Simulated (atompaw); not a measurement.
Pseudopotential generation for Ra (Z = 88): PAW (atompaw), PBEsol, scalar-relativistic.

Input for atompaw 4.2.0.5:

```
Ra 88
GGA-PBESOL scalarrelativistic loggrid 2001 logderivrange -5 5 251
7 7 6 4 0 0
7 1 0
6 2 0
0 0 0
c
c
c
c
c
v
v
c
c
c
c
v
v
c
c
c
v
c
2
3.00 2.35 2.75 1.80
n
n
y
0.5
n
custom rrkj gramschmidtortho sinc
bessel
2.90
3.00
3.00
3.00
3.00
3.00
PWSCFOUT
UPFDX 0.0125d0 UPFXMIN -7.d0 UPFZMESH 88.d0
END
```

Command:

```bash
atompaw < Ra.input > Ra.log
```

Output (summary file):

```
Completed calculations for Ra (AE)

 Exchange-correlation type: GGA, Perdew-Burke-Ernzerhof modified (PBEsol)

 Radial integration grid is logarithmic
 r0 =   7.8597703E-05 h =   6.9165979E-03   n =      2001 rmax =   8.0000000E+01

 Scalar relativistic calculation

 AEatom converged in  38 iterations
   nz     =  88.00
   delta  =       3.259495640978E-15

 All Electron Orbital energies:
  n  l      occupancy      energy
  1  0      2.0000000E+00 -7.6592773E+03
  2  0      2.0000000E+00 -1.4076140E+03
  3  0      2.0000000E+00 -3.4915058E+02
  4  0      2.0000000E+00 -8.5631815E+01
  5  0      2.0000000E+00 -1.7818938E+01
  6  0      2.0000000E+00 -2.5745730E+00
  7  0      2.0000000E+00 -2.4307309E-01
  2  1      6.0000000E+00 -1.1855877E+03
  3  1      6.0000000E+00 -2.8681214E+02
  4  1      6.0000000E+00 -6.5244096E+01
  5  1      6.0000000E+00 -1.1727552E+01
  6  1      6.0000000E+00 -1.2203667E+00
  7  1      0.0000000E+00 -7.2707902E-02
  3  2      1.0000000E+01 -2.2913420E+02
  4  2      1.0000000E+01 -4.3518597E+01
  5  2      1.0000000E+01 -5.0847924E+00
  6  2      0.0000000E+00 -9.7536619E-02
  4  3      1.4000000E+01 -2.0031192E+01

 Total energy
   Total                    :   -49936.01433833535702

 ---
 Completed calculations for Ra (SC)

 Exchange-correlation type: GGA, Perdew-Burke-Ernzerhof modified (PBEsol)

 Radial integration grid is logarithmic
 r0 =   7.8597703E-05 h =   6.9165979E-03   n =      2001 rmax =   8.0000000E+01

 Scalar relativistic calculation

 SCatom converged in   6 iterations
   nz     =  88.00
   delta  =       2.893201605138E-17

 Valence Electron Orbital energies:
  n  l      occupancy      energy
   6  0      2.0000000E+00 -2.5745730E+00
   7  0      2.0000000E+00 -2.4307309E-01
   6  1      6.0000000E+00 -1.2203667E+00
   7  1      0.0000000E+00 -7.2707902E-02
   6  2      0.0000000E+00 -9.7536619E-02

 Total energy
   Total                    :   -49936.01433832544717
   Valence                  :     -898.23167891496007

 PAW parameters:
       lmax =            2
         rc =    3.0148020275862750
        irc =         1527
   rc_shape =    2.3502677825783804
    rc_vloc =    2.7555469164983912
    rc_core =    1.8070370236608611
   Vloc: truncated form - Vps(r)=A.sin(qr)/r for r<rc
   Projector type: RRKJ pseudization + Gram-Schmidt ortho.
   Sinc^2 compensation charge shape zeroed at   2.3503E+00

 Number of basis functions     6
 No.   n  nodes  l      Energy         Cp coeff         Occ
  1    6    5    0   -0.2574573E+01  0.1000000E+01  0.2000000E+01
  2    7    6    0   -0.2430731E+00 -0.7595633E+00  0.2000000E+01
  3    6    4    1   -0.1220367E+01  0.1000000E+01  0.6000000E+01
  4    7    5    1   -0.7270790E-01  0.6586435E+00  0.0000000E+00
  5    6    3    2   -0.9753662E-01  0.1000000E+01  0.0000000E+00
  6  999    4    2    0.5000000E+00  0.1170280E+00  0.0000000E+00

 Eigenvalues of overlap operator (in the basis of projectors):
    1        1.30755265E-01
    2        2.91050961E-01
    3        3.65987124E-01
    4        5.27411480E+00
    5        2.95612711E+01
    6        4.71950554E+01

 Orbital leakage outside PAW augmentation regions
   orb  is_core?  %out_of_sphere
   1 0    T           0.00
   2 0    T           0.00
   3 0    T           0.00
   4 0    T           0.00
   5 0    T           0.00
   6 0    F           1.90
   7 0    F          88.41
   2 1    T           0.00
   3 1    T          -0.00
   4 1    T           0.00
   5 1    T           0.00
   6 1    F          10.58
   7 1    F          96.62
   3 2    T           0.00
   4 2    T           0.00
   5 2    T           0.01
   6 2    F          71.07
   4 3    T           0.00

 Summary of PAW energies
   Total valence energy     :   -898.23147102535881
   Smooth energy            :     36.93371563595420
   One center               :   -935.16518666131299
   Smooth kinetic           :     14.52644430291003
   Vloc energy              :     23.48759744815105
   Smooth exch-corr         :    -16.15227923753931
   One-center xc            :   -843.83187038898791
```

The run took about 14 s on one core of a shared server CPU.
